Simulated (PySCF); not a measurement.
All values below come from PBE-D3(BJ)/def2-TZVP // PBE0-D3(BJ)/def2-SVP (PySCF 2.14.0). Isolated molecules, 0 K electronic values unless said otherwise. One relaxed conformer stands for a flexible species; it need not be the lowest. Excitations are Tamm–Dancoff values on a coarser integration grid. The basis has no diffuse functions, so Rydberg states are missing or too high.

Reference species (SMILES): `C[CH2][Ga]([CH2]C)[CH2]C` (neutral, multiplicity 1).

```json
{
 "S1 excitation (TDA)": "4.40 eV",
 "LUMO": "-1.34 eV",
 "S1–T1 gap (TDA)": "0.26 eV",
 "S1 oscillator strength": "0.000"
}
```

After one change: the S1 excitation (TDA) rises by 0.27 eV; the LUMO falls by 0.33 eV; the S1–T1 gap (TDA) is nearly the same; the S1 oscillator strength stays essentially unchanged.

### Question
Name the change that produced these shifts. The new species is one of these.
(A) `C[CH2][Ga]([CH2]C)[O]C`
(B) `C[CH2][Ga]([O]C)[O]C`
(C) `C[O][Ga]([O]C)[O]C`

### Answer
C, `C[O][Ga]([O]C)[O]C`
